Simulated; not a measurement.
Species: C$_{3}$H$_{3}$, SMILES `c1c[cH+]1` (charge 1, multiplicity 1).

Problem. Give a relaxed geometry from PBE0-D3(BJ)/def2-SVP run with an electronic-structure code.

Solution. The relaxation ends at the planar, equilateral ring of the cyclopropenyl cation (carbons first, hydrogens last).
Z-matrix (Å, degrees):
```
C
C 1 1.3638
C 2 1.3638 1 60.00
H 1 1.0938 2 150.01 3 -180.00
H 2 1.0938 3 150.01 1 -180.00
H 3 1.0939 2 150.00 5 0.00
```
